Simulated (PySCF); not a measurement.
C6H12, charge +1, doublet, at a GFN2-xTB geometry (a state made from the parent by changing its charge; the spin is typed, not shown lowest); PBE/3-21G in PySCF.

This input is right and runs as meant.

Here is a job for PySCF.
```python
from pyscf import gto, scf, dft

mol = gto.Mole()
mol.atom = '''
    C    -0.678424    1.145666   -0.715008
    C     0.727529    1.223038   -0.094879
    C     1.414268   -0.107424   -0.149767
    C     0.678424   -1.145666    0.715008
    C    -0.727529   -1.223038    0.094879
    C    -1.414268    0.107424    0.149767
    H    -0.624647    0.815151   -1.751393
    H    -1.177301    2.112129   -0.675333
    H     1.262332    1.961632   -0.708880
    H     0.676974    1.601444    0.927253
    H     1.511220   -0.461663   -1.177199
    H     2.420548   -0.043301    0.288204
    H     1.177301   -2.112129    0.675333
    H     0.624647   -0.815151    1.751393
    H    -1.262332   -1.961632    0.708880
    H    -0.676974   -1.601444   -0.927253
    H    -1.511220    0.461663    1.177199
    H    -2.420548    0.043301   -0.288204
'''
mol.basis = '3-21g'
mol.charge = 1
mol.spin = 1
mol.verbose = 4
mol.build()

mf = dft.UKS(mol)
mf.xc = 'pbe'
mf.kernel()
```

It converges to -233.92275 Eh.

Edit:
```diff
 mf.xc = 'pbe'
+mf.max_cycle = 2
 mf.kernel()
```

Question: What does the program do after this edit?

Answer: max_cycle is too small for the SCF. The run doesn't converge: `SCF not converged.`.

Edit:
```diff
 mf = dft.UKS(mol)
-mf.xc = 'pbe'
+mf.functional = 'pbe'
 mf.kernel()
```

Question: What does the program do after this edit?

Answer: The functional was set on a name that is no attribute, so the default LDA ran. The run ends without an error, but with the wrong result: -232.03941 Eh against -233.92275 Eh for the correct input (1181.8 kcal/mol). Signs: functional in use LDA,VWN in place of pbe.

Edit:
```diff
 mol.atom = '''
-    C    -0.678424    1.145666   -0.715008
-    C     0.727529    1.223038   -0.094879
-    C     1.414268   -0.107424   -0.149767
-    C     0.678424   -1.145666    0.715008
-    C    -0.727529   -1.223038    0.094879
-    C    -1.414268    0.107424    0.149767
-    H    -0.624647    0.815151   -1.751393
-    H    -1.177301    2.112129   -0.675333
-    H     1.262332    1.961632   -0.708880
-    H     0.676974    1.601444    0.927253
-    H     1.511220   -0.461663   -1.177199
-    H     2.420548   -0.043301    0.288204
-    H     1.177301   -2.112129    0.675333
-    H     0.624647   -0.815151    1.751393
-    H    -1.262332   -1.961632    0.708880
-    H    -0.676974   -1.601444   -0.927253
-    H    -1.511220    0.461663    1.177199
-    H    -2.420548    0.043301   -0.288204
+C    -0.67842356    1.14566580   -0.71500841
+C     0.72752875    1.22303846   -0.09487871
+C     1.41426761   -0.10742425   -0.14976745
+C     0.67842356   -1.14566580    0.71500841
+C    -0.72752875   -1.22303846    0.09487871
+C    -1.41426761    0.10742425    0.14976745
+H    -0.62464672    0.81515136   -1.75139328
+H    -1.17730116    2.11212942   -0.67533345
+H     1.26233163    1.96163156   -0.70888014
+H     0.67697377    1.60144391    0.92725319
+H     1.51121961   -0.46166252   -1.17719904
+H     2.42054828   -0.04330111    0.28820410
+H     1.17730116   -2.11212942    0.67533345
+H     0.62464672   -0.81515136    1.75139328
+H    -1.26233163   -1.96163156    0.70888014
+H    -0.71994550   -1.27979928   -0.05844107
+H    -1.51121961    0.46166252    1.17719904
+H    -2.42054828    0.04330111   -0.28820410
 '''
```

Question: What happens when this is run?

Answer: Atom 16 was placed far too close to atom 5. The run ends without an error, but with the wrong result: -223.96720 Eh against -233.92275 Eh for the correct input (9.96 Eh). Signs: nuclear repulsion 276.82 Eh in place of 258.53 Eh.

Edit:
```diff
 mol.atom = '''
-    C    -0.678424    1.145666   -0.715008
-    C     0.727529    1.223038   -0.094879
-    C     1.414268   -0.107424   -0.149767
-    C     0.678424   -1.145666    0.715008
-    C    -0.727529   -1.223038    0.094879
-    C    -1.414268    0.107424    0.149767
-    H    -0.624647    0.815151   -1.751393
-    H    -1.177301    2.112129   -0.675333
-    H     1.262332    1.961632   -0.708880
-    H     0.676974    1.601444    0.927253
-    H     1.511220   -0.461663   -1.177199
-    H     2.420548   -0.043301    0.288204
-    H     1.177301   -2.112129    0.675333
-    H     0.624647   -0.815151    1.751393
-    H    -1.262332   -1.961632    0.708880
-    H    -0.676974   -1.601444   -0.927253
-    H    -1.511220    0.461663    1.177199
-    H    -2.420548    0.043301   -0.288204
+C    -0.67842356    1.14566580   -0.71500841
+C     0.72752875    1.22303846   -0.09487871
+C     1.41426761   -0.10742425   -0.14976745
+C     0.67842356   -1.14566580    0.71500841
+C    -0.72752875   -1.22303846    0.09487871
+C    -1.41426761    0.10742425    0.14976745
+H    -0.62464672    0.81515136   -1.75139328
+H    -1.17730116    2.11212942   -0.67533345
+H     1.26233163    1.96163156   -0.70888014
+H     0.67697377    1.60144391    0.92725319
+H     1.51121961   -0.46166252   -1.17719904
+H     2.42054828   -0.04330111    0.28820410
+H     1.17730116   -2.11212942    0.67533345
+H     0.62464672   -0.81515136    1.75139328
+H    -1.26233163   -1.96163156    0.70888014
+H    -0.67697377   -1.60144391   -0.92725319
+H    -0.67697377   -1.60144391   -0.92725319
+H    -1.51121961    0.46166252    1.17719904
+H    -2.42054828    0.04330111   -0.28820410
 '''
```

Question: What does the program do after this edit?

Answer: The line of atom 16 was pasted twice. The program stops before any SCF cycle: `RuntimeError: Electron number 48 and spin 1 are not consistent`.
